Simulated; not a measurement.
Cost and result for the atomization energy of `CC(N)=[Se]` (9 atoms, 8 bonds).

```
atom   x (Å)   y (Å)   z (Å)
  C1   0.225   0.594   0.903
  C2  -0.451  -0.329  -0.061
  N3   0.189  -0.496  -1.219
 Se4  -2.013  -1.141   0.291
  H5  -0.286   0.585   1.861
  H6   1.271   0.305   1.047
  H7   0.213   1.615   0.508
  H8  -0.214  -1.093  -1.921
  H9   1.066  -0.040  -1.410
```

Total charge 0; spin multiplicity 1. Correlated methods include outer-core shells of Se, which these sets cover unevenly. Scalar relativity is left out up to krypton. The structure was optimised at the PBE0-D4/def2-TZVP level. It is one conformer, not always the lowest. Program: an electronic-structure code. All runs use 4 threads of an Arm Neoverse V1 on a shared host. Times are those of one run each, without the atoms' runs, and a repeat can differ threefold. Electronic energies, without spin–orbit coupling; frozen cores. CCSD(T)/CBS adds CCSD(T) − MP2 in def2-TZVPP to the MP2 limit, and its time is that of the two runs behind it. T1 = 0.016. With those shells the extrapolation isn't a true limit.

CCSD(T)/CBS is a level of theory with its own doubt, some kJ/mol a heavy atom from the limit and from the frozen cores, so smaller differences don't rank the functionals.

```csv
level,functions,wall time
LDA (SPW92)/def2-TZVPP,211,1.5 s
BLYP-D4/def2-TZVPP,211,2.1 s
PBE0-D4/def2-TZVPP,211,3.3 s
BHLYP-D4/def2-TZVPP,211,3.6 s
r2SCAN-D4/def2-TZVPP (with forces),211,4.7 s
r2SCANh-D4/def2-TZVPP,211,5.5 s
PBE-QIDH/def2-TZVPP,211,6.5 s
CCSD(T)/def2-SVP,99,6.5 s
B97M-V/def2-TZVPP,211,9 s
ωB97M-V/def2-TZVPP (with forces),211,12 s
MP2/def2-QZVPP,410,31 s
CCSD(T)/def2-TZVPP,211,120 s
CCSD(T)/CBS(def2),–,2.5 min
```

(1) What atomization energy does each give, and how far from CCSD(T)/CBS? (Best estimate.)

## Answers

(1) The program gave:
| level | atomization (kJ/mol) | difference from CCSD(T)/CBS | per bond |
| --- | --- | --- | --- |
| LDA (SPW92)/def2-TZVPP | 3882.4 | 550.7 | 68.8 |
| BLYP-D4/def2-TZVPP | 3360.4 | 28.7 | 3.6 |
| PBE0-D4/def2-TZVPP | 3360.7 | 29.0 | 3.6 |
| BHLYP-D4/def2-TZVPP | 3222.9 | -108.8 | -13.6 |
| r2SCAN-D4/def2-TZVPP (with forces) | 3344.7 | 13.0 | 1.6 |
| r2SCANh-D4/def2-TZVPP | 3318.6 | -13.1 | -1.6 |
| PBE-QIDH/def2-TZVPP | 3311.5 | -20.2 | -2.5 |
| CCSD(T)/def2-SVP | 3133.1 | -198.6 | -24.8 |
| B97M-V/def2-TZVPP | 3334.1 | 2.4 | 0.3 |
| ωB97M-V/def2-TZVPP (with forces) | 3335.6 | 3.9 | 0.5 |
| MP2/def2-QZVPP | 3343.7 | 12.0 | 1.5 |
| CCSD(T)/def2-TZVPP | 3231.1 | -100.6 | -12.6 |
| CCSD(T)/CBS(def2) | 3331.7 | 0.0 | 0.0 |

From BLYP to BHLYP (50 % exact exchange), in def2-TZVPP and without D4, the atomization energy moves by −119.2 kJ/mol: exact exchange takes away binding that semilocal exchange gives to molecules. Leaving LDA and LC-ωPBE aside and taking each functional with its dispersion term where it has one, the values, not all of them listed here, spread over 221.5 kJ/mol, from BHLYP-D4 to PBE-D4. LDA lies +455.5 kJ/mol from PBE without D4, its usual overbinding. At CCSD(T), def2-SVP lies −198.6 kJ/mol from the extrapolated value and def2-TZVPP −100.5 kJ/mol: correlation converges slowly with the basis, and small sets miss more of it in the bonded molecule than in its fragments.

For some Ge, Se and Sn compounds the MP2-based and the directly extrapolated limit differ by 10 to 25 kJ/mol.
